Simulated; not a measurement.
Consider the ligand exchange at the Si–C bond: `O[SiH2]CC[SiH3]` + `N[SiH](N)N` → `N[SiH](N)N[SiH3]` + `CC[SiH2]O`.

Isolated molecules relaxed with PBE0-D4/def2-TZVP; ΔE leaves out vibrations. CBS: MP2 limit from def2 TZ/QZ plus the TZ coupled-cluster correction, frozen cores. DFT in def2-TZVPP. B3LYP here is the variant with VWN-RPA as its local correlation; programs differ in this. One conformer a species, not always the lowest.

```tsv
level	ΔE (kJ/mol)	difference from CCSD(T)/CBS
PBE-D4	-55.5	9.2
r2SCAN-D4	-63.6	1.1
PBE0-D4	-59.8	4.9
B3LYP-D4	-64.9	-0.2
B2PLYP	-67.6	-2.9
r2SCAN	-63.8	0.9
B3LYP	-66.5	-1.8
HF/def2-TZVPP	-80.2	-15.5
MP2/def2-TZVPP	-67.4	-2.7
CCSD/def2-TZVPP	-67.7	-3.0
CCSD(T)/def2-TZVPP	-65.7	-1.0
MP2/def2-QZVPP	-67.0	-2.3
SCS-MP2/def2-QZVPP	-69.8	-5.1
HF/CBS(def2)	-80.8	-16.1
MP2/CBS(def2)	-66.4	-1.7
CCSD/CBS(def2)	-66.7	-2.0
CCSD(T)/CBS	-64.7	0
```

Largest T1 diagnostic among the species: 0.011.

From PBE to PBE0 (25 % exact exchange), in def2-TZVPP and without D4, ΔE moves by −4.2 kJ/mol. In def2-TZVPP, CCSD(T) changes the Hartree–Fock value by +14.5 kJ/mol (the triples alone add +1.9 kJ/mol) and MP2 changes it by +12.8 kJ/mol.

CCSD(T)/CBS has its own doubt, a few kJ/mol and more with outer-core shells, so smaller differences from it don't rank the levels.

Wall-clock times of runs on species here: PBE0-D4/def2-TZVP vibrational analysis (3 runs), 65 s to 2.1 min each. They ran on 2 to 4 threads of various AMD EPYC, Arm Neoverse and Intel Xeon processors, plus one NVIDIA H100 GPU for one of the runs. Shared hosts and GPUs; development build.
